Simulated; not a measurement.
Input:

Input:
```yaml
crystal:
  periodic: [false, false, false]
  atoms:
    - {symbol: Ce, position_ang: [0.03012061, 0.11674394, 0.06311821]}
    - {symbol: O, position_ang: [1.18509916, -0.17020471, -1.31438552]}
    - {symbol: O, position_ang: [-1.40347359, -0.67618887, 0.85677852]}
basis:
  gaussian:
    orbitals: def2-TZVP
hamiltonian:
  xc: {name: B2PLYP}
total_charge: 1
magnetization: {spin_polarized: true, initial_magnetization: 1}
correlation: {electrons: outside_noble_gas}
```

Question: Which total energy does the run end on?

Answer: -624.80202 Eh (B2PLYP/def2-TZVP). The basis has 155 functions.

This state (charge 1, doublet) is run at the relaxed geometry of the species with charge 0 and multiplicity 1.
